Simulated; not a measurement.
Input (B2PLYP/def2-TZVPD):

Input:
```yaml
crystal:
  periodic: [false, false, false]
  atoms:
    - {symbol: K, position_ang: [-0.00000000, -0.00000000, -0.70776611]}
    - {symbol: F, position_ang: [0.00000000, 0.00000000, 1.49417289]}
basis:
  gaussian:
    orbitals: def2-TZVPD
hamiltonian:
  xc: {name: B2PLYP}
total_charge: -1
magnetization: {spin_polarized: true, initial_magnetization: 1}
correlation: {electrons: outside_noble_gas}
```

Output:

```
WARN dft: RAYON_NUM_THREADS=1 ignored (pool sized by the plan → 1); use --threads N
Functional definition: B2PLYP
integrals: 0.03 GiB planned
598 factors; integrals over basis functions are off by at most 8.6e-4 eV
mean field: 0.27 GiB planned
mean field evaluation 1: about -18962.9018 eV, gradient 1.0e2 eV
mean field evaluation 2: about -18963.0189 eV, gradient 1.0e2 eV
mean field evaluation 4: about -19019.6128 eV, gradient 6.1e1 eV
mean field evaluation 8: about -19035.1185 eV, gradient 5.2e-1 eV
mean field evaluation 16: about -19035.2304 eV, gradient 2.2e-3 eV
mean field evaluation 32: about -19035.1538 eV, gradient 1.0e0 eV
mean field evaluation 64: about -19028.2289 eV, gradient 2.3e1 eV
mean field evaluation 96: about -19034.1088 eV, gradient 3.5e0 eV
mean field -19035.23036372 eV, -699.5318133242 hartree, gradient 5.7e-6 eV, S^2 0.750024; 4 other end points of the search recorded, 0 dependent functions left out
10 core orbitals not correlated, not the lowest: weight in the atoms' cores, before any rotation towards them, 0.968 or more for the frozen orbitals, at most 0.026 for the correlated occupied ones
reference -19035.23049695 eV, -699.5318182203 hartree; 5, 4 occupied and 61, 62 virtual orbitals, 598 factors
second order -9.13837400 eV of doubles, -0.00000000 eV of singles
Total energy: -19037.69785793 eV, -699.6224920639 hartree
```
